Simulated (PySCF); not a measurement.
Li, charge +1, singlet.

Input for PySCF:
```python
from pyscf import gto, scf, dft

mol = gto.M(
    atom='''
Li    0.00000000    0.00000000    0.00000000
''',
    basis='def2-tzvpd',
    charge=1,
    verbose=4,
)

mf = dft.RKS(mol)
mf.xc = 'b3lyp'
mf = mf.density_fit(auxbasis='def2-universal-jkfit')
mf.kernel()
```

Q: What does this run give for the HOMO-LUMO gap, total energy, number of basis functions, HOMO energy?

A: 
| Item | Value |
|---|---|
| HOMO-LUMO gap | 57.05 eV |
| total energy | -198.2636 eV |
| number of basis functions | 17 |
| HOMO energy | -64.05 eV |
